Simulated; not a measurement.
Consider the formal exchange of groups at a Ge–C bond: `[CH3][Ge][O][SiH3]` + `C#CCOCF` → `[F][Ge][O][SiH3]` + `C#CCOCC`.

Computed with an electronic-structure code on PBE0-D4/def2-TZVP structures; ΔE is electronic, products minus reactants. CBS: MP2 limit from def2 TZ/QZ plus the TZ coupled-cluster correction, frozen cores. Functionals use def2-TZVPP. For Ge outer-core shells are correlated without core-valence functions, which leaves a few kJ/mol of doubt a bond. Scalar relativity is left out up to krypton. Each species was taken in one conformer, which may not be the lowest.

```json
{"level": "r2SCAN-D4", "ΔE (eV)": "-1.68"}
{"level": "ωB97M-V", "ΔE (eV)": "-1.70"}
{"level": "HF/def2-TZVPP", "ΔE (eV)": "-1.68"}
{"level": "MP2/CBS(def2)", "ΔE (eV)": "-1.77"}
```

Task: What does CCSD(T)/CBS give? (Estimate.)

Result: the program gave: -1.70 eV. The listed levels differ from it by 0.02, 0.00, 0.02, -0.07 eV.

Largest T1 diagnostic among the species: 0.015.

CCSD(T)/CBS has its own doubt, a few kJ/mol and more with outer-core shells, so smaller differences from it don't rank the levels.

Wall-clock times of runs on species here (7 to 14 atoms): PBE0-D4/def2-TZVPP single point (4 runs), 2.1 to 6.5 s each; PBE0-D4/def2-TZVP vibrational analysis (3 runs), 63 s to 7.9 min each. They ran on 2 to 4 threads of Arm Neoverse V1 (where recorded). Some hosts were shared, so the times are rough. The program was a development build.
